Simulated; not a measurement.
C6H8CuN3⁻, that is Cu(IMe)(CN) with one electron more. Charge -1, multiplicity 2. Geometry PBE-D4/def2-SVP, that of the neutral singlet; atoms count from 1.

Cartesian coordinates in Å:
```
Cu 2.091 0.107 -0.146
C 0.203 0.008 -0.016
N -0.562 -0.010 1.121
C -0.003 0.046 2.463
C -1.913 -0.084 0.821
C -2.008 -0.116 -0.547
N -0.711 -0.059 -1.033
C -0.343 -0.068 -2.441
H -0.360 0.949 2.998
H -0.283 -0.857 3.041
H 1.098 0.092 2.368
H -2.690 -0.109 1.591
H -2.883 -0.174 -1.201
H 0.760 -0.005 -2.501
H -0.681 -1.004 -2.928
H -0.787 0.800 -2.967
C 3.948 0.209 -0.272
N 5.123 0.275 -0.350
```

The highest occupied level of the charge -1 doublet lies above zero (up to 2.21 eV). By energy differences it is unbound by 0.63 eV (vertical, against the charge 0 singlet, at PBE0-D4/def2-TZVP) and held by the finite basis.

**Question.** Estimate the Mulliken populations from the PBE0/def2-TZVP orbitals of the program.

**Answer.** 
| atom | charge (e) | spin (α − β) | d electrons |
| --- | --- | --- | --- |
| Cu1 | -0.32 | 0.03 | 9.70 |
| C2 | -0.22 | 0.74 | – |
| N3 | 0.05 | 0.07 | – |
| C4 | -0.33 | 0.00 | – |
| C5 | -0.17 | 0.00 | – |
| C6 | -0.17 | 0.01 | – |
| N7 | 0.05 | 0.07 | – |
| C8 | -0.33 | 0.00 | – |
| H9 | 0.10 | 0.01 | – |
| H10 | 0.10 | 0.01 | – |
| H11 | 0.16 | 0.00 | – |
| H12 | 0.10 | 0.00 | – |
| H13 | 0.10 | 0.00 | – |
| H14 | 0.16 | 0.00 | – |
| H15 | 0.10 | 0.01 | – |
| H16 | 0.10 | 0.01 | – |
| C17 | -0.30 | 0.00 | – |
| N18 | -0.17 | 0.05 | – |
Mulliken values depend strongly on the basis.

**Question.** Where does the spin sit?

**Answer.** Summed by element: Cu 0.03, C 0.75, N 0.19, H 0.04, of 1 unpaired in all. Largest on single atoms: C2 0.74, N7 0.07, N3 0.07.

**Question.** And the Mayer bond orders between heavy atoms (over 0.3)?

**Answer.** Cu1–C2 0.86 (1.90 Å); Cu1–C17 0.72 (1.86 Å); C2–N3 0.98 (1.37 Å); C2–N7 0.98 (1.37 Å); N3–C4 0.96 (1.45 Å); N3–C5 1.09 (1.39 Å); C5–C6 1.70 (1.37 Å); C6–N7 1.09 (1.39 Å); N7–C8 0.96 (1.45 Å); C17–N18 2.96 (1.18 Å).
